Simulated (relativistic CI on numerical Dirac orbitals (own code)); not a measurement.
Radial Dirac CI calculation of Re19+: levels, rates and radial parameters.

Command:

```sh
python run_levels.py task.json out
```

Input:

```
atom Re  Z=75  charge=19  electrons=56
nucleus A=187  rms_radius_fm=5.3698
hamiltonian dirac-coulomb  breit=on  qed=on  c_scale=1
orbitals kli  potential=per-configuration
slater_scale 1
correlation none
mixing on
configurations
  [Kr] 4d10 4f10
  [Kr] 4d10 4f9 5s
  [Kr] 4d10 4f8 5s2
  [Kr] 4d10 4f8 5s 5p
end
```

Hardware: one thread of Neoverse-V2, on a shared host. Rates were computed among at most 200 levels.

Q: How large is the problem, and how long does it take?

A: 4188 determinants at the lowest M give 4188 levels; 36 SCF iterations in all; about 8.4 s of CPU and 0.22 GiB at the peak.
